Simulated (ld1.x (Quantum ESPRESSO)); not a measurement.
**Which change was made? (Np, TM semilocal)**

Np (Z = 93), norm-conserving Troullier–Martins (semilocal form), made with ld1.x (Quantum ESPRESSO) 7.5 (PBE, scalar-relativistic). Core [Xe] 4f14 5d10 6s2, reference 5f4 6p6 6d1.5 7s1.5 7p0. Waves: 7s (bound): rc 3.15 bohr; 6p (bound): rc 2.05 bohr; 6d (bound): rc 3.30 bohr; 5f (bound): rc 1.15 bohr. Local part: the f channel. Core correction: none.

Cutoffs, loose and tight: the cutoffs (Ry, on a coarse ladder) from which the occupation-weighted sum of valence levels, in a spherical-Bessel basis at the reference potential, stays within 10 and 1 mRy of its value at 400 Ry. They do not see the model core or the augmentation charge, which bear on the density cutoff. Test errors are all-electron minus pseudo excitation energies from the reference, over the configurations 5f4 6p6 6d1 7s2 7p0; 5f4 6p6 6d1 7s1 7p0; 5f4 6p6 6d1 7s0 7p0; 5f4 6p6 6d0 7s0 7p0; 5f4 6p5 6d1 7s2 7p0; 5f3 6p6 6d2 7s1 7p0; 5f3 6p6 6d2 7s2 7p0; variants that change the core or the reference have their own tests.

The base gives: outcome: generated; cutoff, loose: 140 Ry; cutoff, tight: 160 Ry; bound ghosts: none; largest test error (meV): -62.

Question: After one change the result is: outcome: generated; cutoff, loose: 100 Ry; cutoff, tight: 120 Ry; bound ghosts: none; largest test error (meV): -62. Which change was it?
A. wave 5f (bound): rc 1.15 bohr becomes 5f (bound): rc 1.30 bohr
B. wave 5f (bound): rc 1.15 bohr becomes 5f (bound): rc 0.86 bohr
C. wave 5f (bound): rc 1.15 bohr becomes 5f (bound): rc 1.56 bohr

Answer: C. The others give: wave 5f (bound): rc 1.15 bohr becomes 5f (bound): rc 0.86 bohr → outcome: generated; cutoff, loose: 300 Ry; cutoff, tight: over 300 Ry; bound ghosts: none; largest test error (meV): -62 | wave 5f (bound): rc 1.15 bohr becomes 5f (bound): rc 1.30 bohr → outcome: generated; cutoff, loose: 120 Ry; cutoff, tight: 140 Ry; bound ghosts: none; largest test error (meV): -62.

Run times: 4 timed runs behind this took 2.5 to 4.8 s of wall time each, on one thread (processor not recorded).
